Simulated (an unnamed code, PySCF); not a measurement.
Energy difference R1 + R2 → P1 + P2, each structure at its B3LYP-D3(BJ)/def2-SVP stationary point, reached from a drawn start (curvature not checked).
R1: Cl5Nb (SMILES [Cl][Nb]([Cl])([Cl])([Cl])[Cl]), charge 0, multiplicity 1.
P1, Cl4H2NNb (SMILES [NH2][Nb]([Cl])([Cl])([Cl])[Cl]) (charge 0, multiplicity 1):
```xyz
8

N     -1.3029     0.1423     0.0084
Nb     0.6369    -0.0696    -0.0040
Cl     0.1740    -2.3564    -0.1821
Cl     1.7620    -0.3470     1.9896
Cl     0.6808     2.2632     0.1755
Cl     1.7722    -0.0391    -2.0110
H     -1.9538    -0.6377    -0.0544
H     -1.7693     1.0443     0.0782
```
P2: HCl (SMILES Cl), charge 0, multiplicity 1.
R2: NH3 (SMILES N), charge 0, multiplicity 1.

P less R. No zero-point or thermal terms; no spin–orbit coupling.

Cores are frozen in the correlated methods. CBS(a, b) extrapolates the correlation energy as X⁻³ and adds the Hartree–Fock energy of set b.

Run with the unnamed code (Gaussian orbitals); PySCF for the D3/D4 terms. Each number belongs to the level named beside it. Elements past Kr take the def2 small-core potentials, without spin–orbit coupling.

Task: Predict the reaction energy from MP2/def2-QZVPP.

Result: 6.8 kcal/mol

Task: Give the reaction energy at the level PBE0-D4/def2-TZVPP.

Result: 6.5 kcal/mol

Task: Give the reaction energy at the level MP2/CBS(def2-TZVPP, def2-QZVPP) + ΔCCSD(T)/def2-TZVPP.

Result: 5.2 kcal/mol

The unnamed code is an electronic-structure program.
